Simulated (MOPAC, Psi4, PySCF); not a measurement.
Two rigid molecules brought together: C3H6O ··· C4H5N (SMILES CC(C)=O and c1cc[nH]c1). Monomers: optimised at B3LYP-D3(BJ) (def2-TZVP), held rigid. Orientation: lowest of the rigid-body minima from ten starts at GFN2-xTB. Only R, the distance of the centres of mass, is varied, so the lowest point isn't the relaxed dimer.

Levels: RHF/STO-3G = restricted Hartree-Fock/STO-3G, no counterpoise correction (PySCF 2.14.0); RKS-LDA (SVWN5)/6-31G* = restricted LDA (SVWN5)/6-31G*, spherical d, no counterpoise correction (PySCF); AM1, restricted, heats of formation (MOPAC); SAPT0/jun-cc-pVDZ, frozen core (Psi4).

Interaction energies in kcal/mol; the last columns give the difference from SAPT0:

```csv
R / Å,RHF/STO-3G,RKS-LDA (SVWN5)/6-31G*,AM1,SAPT0/jun-cc-pVDZ,RHF/STO-3G − SAPT0/jun-cc-pVDZ,RKS-LDA (SVWN5)/6-31G* − SAPT0/jun-cc-pVDZ,AM1 − SAPT0/jun-cc-pVDZ
4.02,5.22,-2.72,24.01,5.16,0.06,-7.88,18.85
4.24,-2.47,-10.06,7.16,-3.27,0.79,-6.79,10.43
4.39,-3.99,-11.48,0.72,-5.62,1.63,-5.86,6.34
4.62,-4.02,-11.07,-3.03,-6.67,2.65,-4.40,3.64
4.79,-3.45,-9.92,-3.36,-6.46,3.01,-3.46,3.10
4.99,-2.72,-8.36,-2.97,-5.79,3.07,-2.57,2.82
5.30,-1.86,-6.09,-2.14,-4.57,2.71,-1.51,2.43
5.61,-1.32,-4.23,-1.55,-3.52,2.20,-0.71,1.97
6.13,-0.83,-2.14,-1.05,-2.29,1.45,0.15,1.23
6.83,-0.51,-0.98,-0.71,-1.36,0.85,0.38,0.65
7.81,-0.30,-0.51,-0.44,-0.74,0.45,0.23,0.31
9.10,-0.17,-0.28,-0.25,-0.39,0.23,0.11,0.14
```

RHF/STO-3G is furthest from SAPT0/jun-cc-pVDZ at 4.99 (3.07 kcal/mol, above); its mean absolute difference over the points is 1.59 kcal/mol.

RKS-LDA (SVWN5)/6-31G* is furthest from SAPT0/jun-cc-pVDZ at 4.02 (-7.88 kcal/mol, below); its mean absolute difference over the points is 2.84 kcal/mol.

AM1 is furthest from SAPT0/jun-cc-pVDZ at 4.02 (18.85 kcal/mol, above); its mean absolute difference over the points is 4.33 kcal/mol.
